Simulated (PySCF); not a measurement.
Compounds:
1. `InChI=1S/C5H7FNP/c1-2-7-3-5(6)8-4-7/h3-4H,2H2,1H3`
2. SMILES CC(=O)[C@H](C#N)OC(F)(F)F, C5H4F3NO2
3. SMILES c1(C)c(C#C)nn(C)n1, C6H7N3
4. SMILES CC(=O)P(C)C, C4H9OP
5. SMILES CO[C@@]1(C#N)O[C@H]1C(F)(F)F, C5H4F3NO2
6. SMILES C[C@@H]1C[P@]1(C)=O, C4H9OP
7. `C/C=N/C=C/OC(F)(F)F`, C5H6F3NO

How the numbers were obtained: PBE0/pcSseg-1 with gauge-including orbitals, geometry: GFN2-xTB, in PySCF 2.14 (one averaged value for each set of equivalent atoms, gas phase, relativity neglected, one computed conformer).

Referencing at the same level of theory: ¹H and ¹³C vs TMS. Shifts are as computed. Against solution values, carbons near 30 ppm lie about +3 ppm off and those near 130 ppm about +5 ppm. Of 1211 compounds with measured shifts, 218 miss one by over three times the rms of a fit or turn the order of signals round; such compounds aren't used in these exercises.

Task: Which show a ¹³C signal between 160 and 185 ppm?

Result: 7 (166.5: C=N carbon).

Task: Which show a ¹³C signal above 185 ppm?

Result: 1 (191.8: aromatic carbon bearing fluorine); 2 (202.3: ketone carbonyl carbon); 4 (232.4: carbonyl carbon).

Task: Which show a ¹³C signal between 100 and 160 ppm?

Result: 1 (151.2, 120.2: aromatic CH next to a ring nitrogen); 2 (130.3, 116.5: CF3 carbon, nitrile carbon); 3 (155.3, 133.9: substituted aromatic carbon next to a ring nitrogen); 5 (130.7, 117.6: CF3 carbon, nitrile carbon); 7 (150.6, 136.7, 129.9: alkene carbon bearing oxygen, β carbon of an enol-ether or enamine type C=C, CF3 carbon).

Task: Which give exactly 4 ¹³C signals?

Result: 6 (δ 21.4, 18.9, 17.6, 14.5).

Timing: 7 timed runs behind this (PBE0/pcSseg-1 NMR shielding; inputs of 15 to 16 atoms) took 14 to 84 s of wall time each (median 33 s), on one thread of Arm Neoverse V2 or Intel Xeon 6975P-C (where recorded). Some hosts were shared, so the times are rough.
